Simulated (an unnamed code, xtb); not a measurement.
## Relative energy of two structures of BrGeH3

Structure I is a singlet given by its coordinates and structure II is a singlet given by its coordinates. Both are isolated molecules in the gas phase, relaxed with B3LYP-D3(BJ)/def2-SVP.

I (Å):

```yaml
atoms:
  - { symbol: Br, position_ang: [-1.3871, 0.4151, 1.1316] }
  - { symbol: Ge, position_ang: [0.0300, -0.8182, -1.0652] }
  - { symbol: H, position_ang: [-1.3569, 1.7519, 0.6207] }
  - { symbol: H, position_ang: [-1.1275, -1.9253, -0.9911] }
  - { symbol: H, position_ang: [0.8625, -1.5595, 0.0871] }
```

Close contacts (Å): Br1–Ge2 2.89, Br1–H3 1.43, Ge2–H4 1.60, Ge2–H5 1.60.

II (Å):

```xyz
5

Br   -0.1754    1.2780    1.5014
Ge   -1.3560    0.2869   -0.9865
H    -1.6027   -1.0608   -0.1477
H     0.1448   -0.1695   -1.3326
H     0.5937    0.0979    1.7521
```

Close contacts (Å): Br1–Ge2 2.93, Br1–H5 1.43, Ge2–H3 1.61, Ge2–H4 1.61.

**Question.** Estimate which is lower in electronic energy at CCSD(T)/def2-TZVPP, and by roughly how much.

**Answer.** Too close to call at this level: CCSD(T)/def2-TZVPP gives E(II) − E(I) = +0.13 kcal/mol.

Level by level:

```json
{"level": "B3LYP-D3(BJ)/def2-SVP", "geometry": "B3LYP-D3(BJ)/def2-SVP", "E(II) − E(I) (kcal/mol)": "+0.10", "departure from the last row (kcal/mol)": "−0.03", "job, with rough time for the two": "optimisation, 3.1 min"}
{"level": "HF/def2-TZVPP", "geometry": "B3LYP-D3(BJ)/def2-SVP", "E(II) − E(I) (kcal/mol)": "−0.11", "departure from the last row (kcal/mol)": "−0.25", "job, with rough time for the two": "part of the CCSD(T) run"}
{"level": "MP2/def2-TZVPP", "geometry": "B3LYP-D3(BJ)/def2-SVP", "E(II) − E(I) (kcal/mol)": "+0.23", "departure from the last row (kcal/mol)": "+0.10", "job, with rough time for the two": "part of the CCSD(T) run"}
{"level": "CCSD(T)/def2-TZVPP", "geometry": "B3LYP-D3(BJ)/def2-SVP", "E(II) − E(I) (kcal/mol)": "+0.13", "departure from the last row (kcal/mol)": "", "job, with rough time for the two": "single point, 3.5 min"}
```

The largest departure from CCSD(T)/def2-TZVPP is that of HF/def2-TZVPP, 0.25 kcal/mol. Levels run at GFN2-xTB geometries aren't shown.

With harmonic frequencies from B3LYP-D3(BJ)/def2-SVP (ideal gas, rigid rotor, one conformer each, 298.15 K, 1 atm): the zero-point term adds −0.14 kcal/mol; ΔH is +0.03 and ΔG +0.12 kcal/mol.

The correlated steps freeze 18 core orbitals; the filled d shell of Br and Ge is correlated, in a basis made for valence electrons. Programs: unnamed code; the last row on 1 thread of AMD EPYC (Zen 3) on a shared host.

Run times: on one thread of AMD EPYC (Zen 3). The machines were shared with other jobs. The unnamed code was a development build.
